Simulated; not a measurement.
Basis-set extrapolation for C$_{2}$H$_{6}$F$_{2}$OSi (`CC[Si](O)(F)F`) (PBE0-D4/def2-TZVP geometry, frozen core). Multiplicity 1, RHF reference.

```json
{"": "HF", "def2-TZVPP": "-642.294898", "def2-QZVPP": "-642.321588"}
{"": "MP2 correlation", "def2-TZVPP": "-1.203622", "def2-QZVPP": "-1.304405"}
{"": "CCSD(T) correlation", "def2-TZVPP": "-1.274751", "def2-QZVPP": "not run"}
```

Energies in hartree. Use E(X) = E(∞) + A·exp(−7.88·√X) for Hartree–Fock and E(X) = E(∞) + B·X^(−2.97) for correlation, with X = 3 and 4, and add CCSD(T) minus MP2 of the smaller set to the MP2 limit.

Task: What is the CCSD(T) energy at the basis-set limit?

Result: HF limit: -642.321588 + (-0.026690) × 0.13774 = -642.32526. MP2 limit: -1.304405 + (-0.100783) × 0.74074 = -1.37906. Higher-order term: -1.274751 − (-1.203622) = -0.07113. Total: -643.77545 hartree, 129.1 kcal/mol below CCSD(T)/def2-TZVPP.

Wall times of runs on this molecule (12 atoms): PBE0-D4/def2-TZVPP single point, 3.4 s; CCSD(T)/def2-TZVPP single point, 6 min. They ran on 4 threads of Arm Neoverse V2. The hosts were shared with other jobs. The program was a development build.
